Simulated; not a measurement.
The numbers below are computed, except where a source is named.
Problem. Valence configurations of the radium ion Ra+ (all share [Rn]). Code: a radial shooting solver on a logarithmic mesh with Libxc functionals. Model: Dirac Kohn-Sham, PBE, spin-unpolarised, spherical densities, finite nucleus; open shells fill j = l - 1/2 first; Fermi nuclear charge, rms radius 5.7211 fm. Order these by energy: 7p1; 5f1; 5f0.5 7s0.5; 6d1; 7s1; 6d0.5 7p0.5; 7s0.5 7p0.5.

Solution. From the lowest, in eV above it: 7s1 0.000; 7s0.5 7p0.5 1.281; 6d1 1.450; 6d0.5 7p0.5 1.959; 7p1 2.565; 5f0.5 7s0.5 2.691; 5f1 5.407. NIST lists [Rn] 7s1 as the ground configuration; this level of theory agrees among the configurations tried. The energies are those of spherical spin-averaged densities, not of single terms.

Time and hardware: 7 timed runs behind this took 0.19 to 0.35 s of wall time each (median 0.22 s), on one thread (processor not recorded).
